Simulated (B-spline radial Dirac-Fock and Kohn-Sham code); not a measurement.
The free lawrencium atom: differential elastic cross section for electrons at 20 keV

Calculated with a radial atomic solver, using relativistic (Dirac) partial waves in the static field of the Dirac-Fock atom with Furness-McCarthy exchange, without polarisation or absorption potentials.

The run's input, task.json:

```json
{"items": [{
  "Z": 103,
  "q": 0,
  "cfg": [[1, 0, 2], [2, 0, 2], [2, 1, 6], [3, 0, 2], [3, 1, 6], [3, 2, 10], [4, 0, 2], [4, 1, 6], [4, 2, 10], [4, 3, 14], [5, 0, 2], [5, 1, 6], [5, 2, 10], [5, 3, 14], [6, 0, 2], [6, 1, 6], [7, 0, 2], [7, 1, 1]],
  "A": 266,
  "rrms": 5.9465,
  "do": "elastic",
  "energies": [[20000, 0]],
  "theta": [0, 1, 2, 3, 5, 7, 10, 15, 20, 25, 30, 40, 50, 60, 70, 80, 90, 100, 110, 120, 130, 140, 150, 160, 170, 180]
}]}
```

Command: `python xray2_run.py task.json out`

```
θ (°)  dσ/dΩ (Å²/sr)  Sherman function
    0            249             0.000
    1            105             0.000
    2           36.3             0.000
    3           16.7             0.000
    5           4.67             0.000
    7           1.72             0.000
   10          0.597             0.001
   15          0.181             0.006
   20         0.0747             0.010
   25         0.0385             0.005
   30         0.0230            -0.013
   40         0.0104            -0.056
   50        0.00559            -0.043
   60        0.00329             0.062
   70        0.00203             0.217
   80        0.00130             0.324
   90       0.000895             0.255
  100       0.000725            -0.039
  110       0.000729            -0.364
  120       0.000856            -0.506
  130        0.00106            -0.487
  140        0.00129            -0.398
  150        0.00151            -0.293
  160        0.00168            -0.191
  170        0.00180            -0.093
  180        0.00184             0.000
```

The total elastic cross section is 0.791 Å², the first transport cross section 0.0238 Å² and the second, weighted with (3/2) sin²θ, 0.0396 Å². The mean deflection is ⟨1 − cos θ⟩ = 0.0301, and 0.81 % of the collisions scatter beyond 90°.

On this grid of angles the cross section has a minimum near 100°.
